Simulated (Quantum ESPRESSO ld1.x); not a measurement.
Task: All-electron atom: Rn XVII in [Xe] 4f14 5d2. Calculated with ld1.x of Quantum ESPRESSO 7.5: scalar-relativistic Kohn-Sham, revPBE, spin-unpolarised, spherical densities, point nucleus. Some entries of the table are withheld. Estimate them.

orbital  occ.  eigenvalue (hartree)  <r^2> (bohr^2)  <1/r> (bohr^-1)
1s          2              -3637.62       0.0003147            109.5
2s          2              -672.270        0.004745            25.75
2p          6              -571.603        0.004118            22.18
3s          2              -173.797         0.03042            9.531
3p          6              -145.341         0.03193            8.510
3d         10              -118.188             (1)            7.954
4s          2              -50.2837          0.1428            4.136
4p          6              -40.9472          0.1643            3.691
4d         10              -30.7221          0.1809            3.334
4f         14              -19.5740          0.1890            2.983
5s          2              -18.4224          0.6070            1.875
5p          6              -15.4630          0.7371            1.664
5d          2                   (2)             (3)            1.442
6s          0              -9.36895           2.011            1.011
6p          0              -8.21113             (4)           0.9145

Result: 
(1) 3d <r^2> (bohr^2): 0.02648
(2) 5d eigenvalue (hartree): -12.0265
(3) 5d <r^2> (bohr^2): 0.9424
(4) 6p <r^2> (bohr^2): 2.419

Timing: the run behind this took 0.79 s (wall time) on one thread (processor not recorded).
